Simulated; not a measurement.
Reactions of C₃H₆GaN, SMILES `[CH3][Ga]([CH3])[C]#N`.

Isolated molecules relaxed with PBE0-D4/def2-TZVP; ΔE leaves out vibrations. CCSD(T)/CBS is the MP2 limit (def2-TZVPP, def2-QZVPP) plus CCSD(T) − MP2 in def2-TZVPP, frozen cores. This one scheme is used for every species. Functionals use def2-TZVPP. def2 core potentials past Kr. For Ga, Ge, Te outer-core shells are correlated without core-valence functions, which leaves a few kJ/mol of doubt a bond. Scalar relativity is left out up to krypton. One conformer a species, not always the lowest. Close contacts that the SMILES don't draw, and that count in the energies: O···B 1.68 Å in `BCO`.

```tsv
reaction	CCSD(T)/CBS(def2) (kJ/mol)
`[CH3][Ga]([CH3])[C]#N` + H₂Te → `[CH3][Ga]([CH3])[TeH]` + `C#N`	?
`[CH3][Ga]([CH3])[C]#N` + `C[C](=N)[GeH3]` → `C/[C]([GeH3])=[N]\[Ga]([CH3])[CH3]` + `C#N`	?
`[CH3][Ga]([CH3])[C]#N` + `BCO` → `BCOC#N` + `[CH3][GaH][CH3]`	143
`[CH3][Ga]([CH3])[C]#N` + `CC(C)BCl` → `[CH3][Ga]([CH3])[BH]Cl` + `CC(C)C#N`	87
`[CH3][Ga]([CH3])[C]#N` + `C=N` → `C=NC#N` + `[CH3][GaH][CH3]`	116
`[CH3][Ga]([CH3])[C]#N` + `[CH3][Ga]([CH3])[OH]` → `[CH3][Ga]([CH3])[O][Ga]([CH3])[CH3]` + `C#N`	-15
`[CH3][Ga]([CH3])[C]#N` + NH₃ → `[CH3][Ga]([CH3])[NH2]` + `C#N`	10
```

Fill in the missing values. (Best estimate.)

The calculation gave: `[CH3][Ga]([CH3])[C]#N` + H₂Te → `[CH3][Ga]([CH3])[TeH]` + `C#N`: -66.0 kJ/mol; `[CH3][Ga]([CH3])[C]#N` + `C[C](=N)[GeH3]` → `C/[C]([GeH3])=[N]\[Ga]([CH3])[CH3]` + `C#N`: +28.6 kJ/mol.

Largest T1 diagnostic: 0.016, for `C=NC#N`.

Wall times of runs on species here (3 to 19 atoms): PBE0-D4/def2-TZVPP single point (18 runs), 0.25 to 7 s each on 2 to 5 threads, plus one NVIDIA H100 GPU for 2 of the runs; PBE0-D4/def2-TZVP vibrational analysis (15 runs), 1.5 s to 3.9 min each on 2 to 4 threads, plus one NVIDIA H100 GPU for one of the runs. They ran on various AMD EPYC, Arm Neoverse and Intel Xeon processors (where recorded). Some hosts and some GPUs were shared, and the program was a development build.
